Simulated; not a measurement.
All-electron atom: Th41+ in [Kr] 4d10 4f3.

Calculated with a radial shooting solver on a logarithmic mesh with Libxc functionals: scalar-relativistic Kohn-Sham, LB94 model potential, spin-polarised, spherical densities, finite nucleus; open shells are filled with parallel spins first (spin-orbit coupling, left out, can overturn this in heavy ions); Fermi nuclear charge, rms radius 5.7848 fm.

Energy parts (eV):
| part | energy |
|---|---|
| kinetic | 811269.43 |
| electron-nucleus | -1660862.87 |
| Hartree | 168091.22 |
(The LB94 potential has no energy functional, so no total or exchange-correlation energy is given.)

Orbitals (lengths in bohr, moments of r in powers of bohr):
| orbital | occ. | eigenvalue (eV) | <r^4> |
|---|---|---|---|
| 1s down | 1 | -111972.8 | 2.189e-07 |
| 1s up | 1 | -111972.8 | 2.189e-07 |
| 2s down | 1 | -22188.45 | 0.00003026 |
| 2s up | 1 | -22188.28 | 0.00003026 |
| 2p down | 3 | -18866.74 | 0.00002693 |
| 2p up | 3 | -18866.60 | 0.00002693 |
| 3s up | 1 | -6842.561 | 0.001045 |
| 3s down | 1 | -6842.103 | 0.001043 |
| 3p up | 3 | -5911.953 | 0.001212 |
| 3p down | 3 | -5911.213 | 0.001209 |
| 3d up | 5 | -5081.077 | 0.0009229 |
| 3d down | 5 | -5080.682 | 0.0009202 |
| 4s up | 1 | -2847.876 | 0.01784 |
| 4s down | 1 | -2841.330 | 0.01788 |
| 4p up | 3 | -2523.590 | 0.02269 |
| 4p down | 3 | -2517.452 | 0.02277 |
| 4d up | 5 | -2200.302 | 0.02484 |
| 4d down | 5 | -2194.270 | 0.02495 |
| 4f up | 3 | -1884.213 | 0.02016 |
| 4f down | 0 | -1878.429 | 0.02023 |

The highest occupied level is 4f up at -1884.2 eV. For comparison, the ionisation energy in NIST's Atomic Spectra Database is 1910 eV (theoretical). In exact Kohn-Sham theory the highest level is minus the ionisation energy, but local and semilocal functionals leave it too shallow, through self-interaction and a potential that decays too fast; potentials with the right tail come closer. The spin density at the nucleus is -8.98 e/bohr^3 (1s 0.13, 2s 4.79, 3s -59.87, 4s 45.97). Spin moment in Bohr magnetons: 3. The electron density at the nucleus is 5.729e+06 e/bohr^3 (large components only). Summed over all electrons, <r^2> = 3.104 bohr^2, which gives a Langevin (diamagnetic) susceptibility term of -2.46 x 10^-6 cm^3/mol.

The run behind this took 0.21 s of wall time on one thread (processor not recorded).
